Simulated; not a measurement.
Values are calculated unless marked as measured or tabulated.
Effect of the nuclear size on neutral moscovium, [Rn] 5f14 6d10 7s2 7p3. Code: a radial shooting solver on a logarithmic mesh with Libxc functionals. Model: Dirac Kohn-Sham, LDA (Slater exchange, Perdew-Wang correlation), spin-unpolarised, spherical densities, finite nucleus; open shells fill j = l - 1/2 first; Fermi nuclear charge, rms radius 6.1 fm. The rms radius is varied about that value; shifts are against it.

\begin{tabular}{lrrrrrrrrr}
rms radius (fm) & total energy shift (eV) & density at nucleus (e/bohr^3) & 1s1/2 shift (meV) & 2s1/2 shift (meV) & 6s1/2 shift (meV) & 6p1/2 shift (meV) & 7s1/2 shift (meV) & 7p1/2 shift (meV) & 7p3/2 shift (meV) \\ \hline
5.1209 & -1110 & 5.465e+07 & -389000 & -86200 & -464 & -71.6 & -62.0 & -2.43 & 4.09 \\
5.9083 & -221 & 4.739e+07 & -77400 & -17100 & -92.1 & -14.3 & -12.3 & -0.488 & 0.816 \\
6.1036 & 0 & 4.587e+07 & 0.000 & 0.000 & 0.000 & 0.000 & 0.000 & 0.000 & 0.000 \\
6.6529 & 623 & 4.209e+07 & 218000 & 48100 & 259 & 40.4 & 34.5 & 1.38 & -2.30 \\
7.2389 & 1290 & 3.868e+07 & 451000 & 99400 & 534 & 83.8 & 71.2 & 2.88 & -4.77 \\
\end{tabular}

Slopes of the eigenvalues against <r^2> in GHz/fm^2, as finite differences over the two radii next to the reference (eigenvalue slopes, not the field-shift constants of lines): 1s1/2 7630000, 2s1/2 1690000, 6s1/2 9070, 6p1/2 1410, 7s1/2 1210, 7p1/2 48.4, 7p3/2 -80.6.

Cost: 5 timed runs behind this took 0.18 to 0.19 s of wall time each (median 0.19 s), on one thread (processor not recorded).
